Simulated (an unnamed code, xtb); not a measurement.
One start, two levels: Cd(Et) (intended: SMILES C[CH2][Cd]), torsions set: Cd1-C2-C3-H6 = -60 deg.

```xyz
8

Cd    -1.4716     1.9771     0.7305
C      0.2569     0.6025    -0.3912
C      0.0137    -0.7714     0.2027
H      1.2511     0.9799    -0.1413
H      0.1059     0.6081    -1.4734
H      0.1367    -0.7554     1.2907
H      0.7083    -1.5076    -0.2168
H     -1.0010    -1.1330    -0.0012
```
Charge 0, spin multiplicity 2.

With GFN2-xTB (xtb) the first stationary point (minimum) lies 0.36 kJ/mol below the start; the intended bonds are there; point group Cs.

Question: What does PBE0-D3(BJ)/def2-TZVP with def2 ECPs, unrestricted as run in the unnamed code give from the same start?

Answer: The same connectivity: the first stationary point (minimum) lies 10.15 kJ/mol below the start; the intended bonds are there; point group Cs.
Distances (Å): Cd1–C2 2.321, C2–C3 1.507, C2–H4 1.090, C2–H5 1.090, C3–H6 1.093, C3–H7 1.098, C3–H8 1.093; angles (°): Cd1–C2–C3 112.1, Cd1–C2–H4 102.5, Cd1–C2–H5 102.4, C3–C2–H4 114.2, C3–C2–H5 114.2, H4–C2–H5 110.2, C2–C3–H6 112.1, C2–C3–H7 111.2, C2–C3–H8 112.1, H6–C3–H7 106.8, H6–C3–H8 107.4, H7–C3–H8 106.8. Spin–orbit coupling is left out, which matters for heavy atoms. The multiplicity was held at 2; other spin states were not compared, and one may lie lower.
GFN2-xTB: This xTB method has no spin polarisation; the multiplicity only sets the occupations.
PBE0-D3(BJ): <S²> = 0.76. Bonds are judged by distance (1.2 times the sum of covalent radii, 1.32 for bridging hydrogen, 1.5 where pieces are held stiffly; atoms across a flat four-ring of two O, N, S or halogen bridges, and doubly bridged s-block atoms, are not joined).
